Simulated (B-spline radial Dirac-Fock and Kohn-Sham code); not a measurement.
These are calculated numbers from a radial finite-basis atomic code; the model is relaxed Dirac-Fock hole states (ΔSCF) with Breit and QED corrections and a finite nucleus. Free atoms and ions in their tabulated ground configurations, energies from the vacuum level.

Question: Order these levels by binding energy, lowest first.
A. Mn⁷⁺ 3s
B. Sm⁺ 4p3/2
C. Pa⁶⁺ 5d5/2
D. U⁴⁺ 5d5/2
E. Er⁶⁺ 4d5/2
F. Pr³⁺ 4d5/2

Answer: D (144.3 eV), F (150.8 eV), C (169.9 eV), A (235.6 eV), B (268.4 eV), E (272.9 eV).

Question: Order these levels by binding energy, lowest first.
A. U³⁺ 4p3/2
B. Nd³⁺ 3d5/2
C. Ra⁵⁺ 4d5/2
D. Rg 4f5/2
E. I⁷⁺ 3p1/2
F. Tc⁵⁺ 3p1/2

Answer: F (532.1 eV), C (669.6 eV), D (988.6 eV), B (1018.2 eV), E (1038.9 eV), A (1081.6 eV).

Question: Order these levels by binding energy, lowest first.
A. Sb⁴⁺ 4d3/2
B. Ce⁴⁺ 5p1/2
C. S³⁺ 3s
D. Se³⁺ 4p
E. Bk³⁺ 6p1/2
F. Ir 5p1/2

Answer: D (41.81 eV), C (57.28 eV), E (66.06 eV), B (67.88 eV), F (73.24 eV), A (85.09 eV).
